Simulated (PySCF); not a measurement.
**At (astatine, neutral) across methods**

[Xe] 4f14 5d10 6s1 6p6, 2S determinant (an excited configuration). All numbers are calculated (PySCF 2.14, the spin-free X2C one-electron Hamiltonian (Gaussian nucleus), in aug-cc-pwCVTZ-DK3 (11s10p8d5f1g, 125 functions)).

| method | E (hartree) | mean ε 6s α (eV) | mean ε 6p α (eV) | mean ε 6p β (eV) | Σ⟨r²⟩ (bohr²) | ⟨S²⟩ |
| --- | --- | --- | --- | --- | --- | --- |
| UHF | -22864.12016 | -28.402 | -11.876 | -9.207 | 79.40 | 0.786 |
| r2SCAN | -22870.66 | -21.390 | -7.999 | -7.196 | 77.62 | 0.758 |
| PBE0 | -22870.46 | -22.670 | -8.829 | -7.857 | 77.73 | 0.756 |
| LDA | -22857.16 | -20.727 | -7.709 | -7.243 | 77.57 | 0.751 |
| PBE | -22870.85 | -20.486 | -7.571 | -7.039 | 77.80 | 0.752 |

Spin-orbit coupling, which splits the p, d and f shells strongly at this Z, is absent.
